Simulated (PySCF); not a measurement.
This PySCF input asks for the NMR shieldings of SMILES CC1=C(C#N)S(=O)(=O)C=C1, C6H5NO2S; the geometry comes from GFN2-xTB.

```python
import basis_set_exchange as bse
import numpy as np
from pyscf import gto, dft
from pyscf.prop import nmr

atoms = """
C    -1.914142   -0.809977   -0.233896
C    -0.506755   -0.352414   -0.082430
C    -0.102414    0.911831    0.118200
C    -0.844927    2.077286    0.235490
N    -1.447672    3.050158    0.334872
S     1.712406    0.936771    0.236054
O     2.131786    1.290252    1.558321
O     2.286257    1.631177   -0.876456
C     1.810325   -0.848824   -0.007390
C     0.583279   -1.326444   -0.151144
H    -2.148490   -1.542297    0.538398
H    -2.042623   -1.295718   -1.201113
H    -2.607085    0.023472   -0.157792
H     2.744864   -1.370803   -0.021803
H     0.340777   -2.366481   -0.311222
"""
names = dict.fromkeys(["C", "N", "S", "O", "H"], "pcSseg-1")
basis = {el: gto.basis.parse(bse.get_basis(n, elements=[el], fmt="nwchem")) for el, n in names.items()}
mol = gto.M(atom=atoms, basis=basis, charge=0, verbose=0)
mf = dft.RKS(mol, xc="PBE0")
mf.grids.level = 2
mf.grids.alignment = dft.numint.BLKSIZE   # the property module wants whole blocks of grid points
mf.conv_tol = 1e-9
mf.kernel()

calc = nmr.RKS(mf)   # GIAO
C = mf.mo_coeff
Co = C[:, mf.mo_occ > 0]
resp = mf.gen_response(singlet=True, hermi=2)
def vind(x):   # induced exchange potential for any number of trial vectors
    d = np.einsum("pi,xij,qj->xpq", C, 2 * x.reshape(-1, C.shape[1], Co.shape[1]), Co, optimize=True)
    return np.einsum("xpq,pi,qj->xij", resp(d - d.transpose(0, 2, 1)), C, Co, optimize=True).ravel()
mo1, _ = nmr.rhf.solve_mo1(calc, with_cphf=vind)
sigma = calc.kernel(mo1)
for i, s in enumerate(sigma):   # ppm
    print("%2d %-2s %9.2f" % (i, mol.atom_pure_symbol(i), np.trace(s) / 3))
```

Problem. What does it print?

Solution. 
```
 0 C     166.59
 1 C      28.47
 2 C      64.67
 3 C      72.08
 4 N     -84.86
 5 S     168.16
 6 O     138.50
 7 O     138.39
 8 C      41.38
 9 C      51.72
10 H      29.58
11 H      29.58
12 H      28.95
13 H      25.01
14 H      25.07
```

These numbers come from an equivalent density-fitted implementation of the same equations, which agrees with the script to about 0.01 ppm for H and up to a few tenths of a ppm for heavy atoms, so last digits may differ.

Problem. Turn these shieldings into chemical shifts. Shifts are taken against calculated references (same method and geometry level): TMS for 13C (186.93 ppm) and 1H (31.72 ppm); 15N (267.73 ppm) against NH3; 33S (503.73 ppm) vs CS2; 17O (336.08 ppm) vs H2O.

Solution. Averaging equivalent atoms: C 1: 158.5; C 8: 145.5; C 9: 135.2; C 2: 122.3; C 3: 114.8; C 0: 20.3; N 4: 352.6; S 5: 336; O 6/7: 197.6; H 13: 6.71; H 14: 6.64; H 10/11/12: 2.35 ppm. Experimental scales use liquid or dissolved standards, which lie at an offset from isolated NH3 (liquid NH3: subtract about 20 ppm) and H2O (liquid H2O: subtract about 36 ppm). Unscaled 15N shifts of sp2 nitrogen come out 20 to 40 ppm too high even then.

Size and cost of the density-fitted run: 202 basis functions, 76 s wall time on 1 thread of an Arm Neoverse N1, shared host; peak memory 0.93 GiB.
